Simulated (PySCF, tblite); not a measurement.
Isomers of C9H18Ge. Calculated harmonic vibrations of the isolated species, GFN2-xTB (tblite), most abundant isotopes, no scaling. The method is semi-empirical: single wavenumbers can be off by several per cent or more. Modes of hydrogen on germanium can be 10 to 20 % off. One conformer each.

Electronic energies: PBE0-D3(BJ)/def2-SVP at its own geometries (PySCF, gas phase).

```csv
SMILES,"electronic energy, lowest = 0 (kJ/mol)"
CC[CH](CC)[GeH]1[CH2]C=C[CH2]1,33.9
CC1=C[C@@H](C(C)C)[Ge@@H]([CH3])[CH2]1,3.3
C=C[CH2][Ge]1([CH3])[CH2]CCC[CH2]1,0.0
C=[C](C)[Ge@@H]1[CH2]C[C@H](CC)[CH2]1,36.7
C=CC[C](C)(C)[GeH]1[CH2]C[CH2]1,128.5
C[C@@H]1C[C@@H]1[C@@H]1CCC[CH2][GeH2]1,43.6
C/C=C(\C)[C@@H]1[GeH2][CH2]C[C@@H]1C,50.1
```

Q: How do GFN2-xTB zero-point energies change the relative energies?

A: 
```csv
SMILES,ZPE (kJ/mol),of it from modes above 1550 cm⁻¹,electronic (kJ/mol),"with ZPE, lowest = 0 (kJ/mol)",lowest mode (cm⁻¹),rings
C=C[CH2][Ge]1([CH3])[CH2]CCC[CH2]1,637.4,332.4,0.0,5.4,24,1
CC1=C[C@@H](C(C)C)[Ge@@H]([CH3])[CH2]1,628.7,326.4,3.3,0.0,35,1
CC[CH](CC)[GeH]1[CH2]C=C[CH2]1,632.8,325.3,33.9,34.6,32,1
C=[C](C)[Ge@@H]1[CH2]C[C@H](CC)[CH2]1,634.8,326.1,36.7,39.4,36,1
C[C@@H]1C[C@@H]1[C@@H]1CCC[CH2][GeH2]1,635.4,309.4,43.6,46.9,41,2
C/C=C(\C)[C@@H]1[GeH2][CH2]C[C@@H]1C,628.7,319.9,50.1,46.8,51,1
C=CC[C](C)(C)[GeH]1[CH2]C[CH2]1,628.6,326.1,128.5,125.1,23,1
```

The zero-point energies span 8.8 kJ/mol, from `C=CC[C](C)(C)[GeH]1[CH2]C[CH2]1` to `C=C[CH2][Ge]1([CH3])[CH2]CCC[CH2]1`. With it `CC1=C[C@@H](C(C)C)[Ge@@H]([CH3])[CH2]1` becomes the lowest.

Q: And how do the electronic energies of GFN2-xTB itself compare?

A: `C=C[CH2][Ge]1([CH3])[CH2]CCC[CH2]1` 59.3; `CC1=C[C@@H](C(C)C)[Ge@@H]([CH3])[CH2]1` 16.0; `CC[CH](CC)[GeH]1[CH2]C=C[CH2]1` 48.9; `C=[C](C)[Ge@@H]1[CH2]C[C@H](CC)[CH2]1` 46.6; `C[C@@H]1C[C@@H]1[C@@H]1CCC[CH2][GeH2]1` 0.0; `C/C=C(\C)[C@@H]1[GeH2][CH2]C[C@@H]1C` 11.0; `C=CC[C](C)(C)[GeH]1[CH2]C[CH2]1` 125.3 kJ/mol, lowest = 0. Against the energies above, taken from the same isomer `C=C[CH2][Ge]1([CH3])[CH2]CCC[CH2]1`, the largest difference is 102.9 kJ/mol. The two levels were optimised apart and needn't hold the same conformer.

Q: What do entropy and thermal enthalpy add at 298.15 K and 1 bar (rigid rotor, harmonic oscillator, one conformer each)?

A: 
| SMILES | point group | symmetry number | S (J/(mol K)) | H − H(0) (kJ/mol) | ZPE + H − H(0) − TS (kJ/mol) |
| --- | --- | --- | --- | --- | --- |
| CC1=C[C@@H](C(C)C)[Ge@@H]([CH3])[CH2]1 | C1 | 1 | 491.4 | 39.31 | 521.5 |
| CC[CH](CC)[GeH]1[CH2]C=C[CH2]1 | C1 | 1 | 491.9 | 38.02 | 524.1 |
| C=[C](C)[Ge@@H]1[CH2]C[C@H](CC)[CH2]1 | C1 | 1 | 477.7 | 37.13 | 529.5 |
| C[C@@H]1C[C@@H]1[C@@H]1CCC[CH2][GeH2]1 | C1 | 1 | 454.2 | 34.09 | 534.1 |
| C/C=C(\C)[C@@H]1[GeH2][CH2]C[C@@H]1C | C1 | 1 | 473.5 | 37.17 | 524.7 |

Not tabulated: `C=C[CH2][Ge]1([CH3])[CH2]CCC[CH2]1` (lowest mode only 24 cm⁻¹); `C=CC[C](C)(C)[GeH]1[CH2]C[CH2]1` (lowest mode only 22 cm⁻¹).

Wall times with 28 atoms in the input, where recorded: PBE0-D3(BJ)/def2-SVP geometry optimisation in PySCF (7 runs), 6.5 to 21 min each. They ran on one thread of AMD EPYC or Intel Xeon at 2.5 GHz (where recorded). Some hosts were shared with other jobs, which can slow a run.
